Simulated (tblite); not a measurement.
Species: C₂H₇AlAsF₃.
Geometry (GFN2-xTB, Å), atoms numbered from 1 in this order:
```xyz
14
C2H7AlAsF3 angstrom
C     -0.6070    2.1108    0.0672
Al    -0.5062    0.3933   -0.9040
As     1.7032   -0.6144    0.1398
C     -1.3740   -1.2411    0.0426
F     -0.7444   -2.0393   -0.9257
F     -2.6065   -1.7484    0.1602
F     -0.7156   -1.6139    1.1989
H     -0.1427    2.9323   -0.4884
H     -1.6253    2.4407    0.3044
H     -0.0790    2.0485    1.0325
H     -0.3171    0.0477   -2.3908
H      1.8416   -0.4471    1.6085
H      2.0458   -2.0515    0.2135
H      3.1263   -0.2181   -0.0809
```

Computed values, GFN2-xTB/tblite, gas phase, harmonic and unscaled. The method is semi-empirical: single wavenumbers can be off by several per cent or more. Modes of hydrogen on aluminium and arsenic can be 10 to 20 % off. The optimisation stopped once no atom felt more than 0.01 eV/Å.

Lowest wavenumbers of the output (negative numbers stand for imaginary wavenumbers):
```
mode    cm-1
  1     -38.5
  2      48.7
  3      85.0
  4      97.9
  5     104.6
  6     115.5
  7     126.0
  8     141.5
  9     184.6
 10     196.1
 11     217.8
 12     319.6
 13     433.4
 14     441.1
 15     450.8
```

Is this structure a minimum?

Not by this Hessian. 1 mode is imaginary beyond 20i (38i cm⁻¹), so at this level the point lies at or near a first-order saddle. The curvature is small, so loose convergence or finite differences may be the whole cause.

Which atoms move in the imaginary mode?

38i: H8 (methyl hydrogen) 39 %, H10 (methyl hydrogen) 28 %, H9 (methyl hydrogen) 27 %. These are shares of the mass-weighted motion.

What is the remedy?

Step along that mode in both directions, optimise again with tighter thresholds and repeat the frequencies. The zero-point energy of this point (46.7 kcal/mol) counts the 35 real modes alone, and thermal corrections from it aren't those of a minimum.

Hardware: one thread, Arm Neoverse V2 (aarch64), shared host. Cost: 0.4 s wall. The figure is for the frequency step alone.
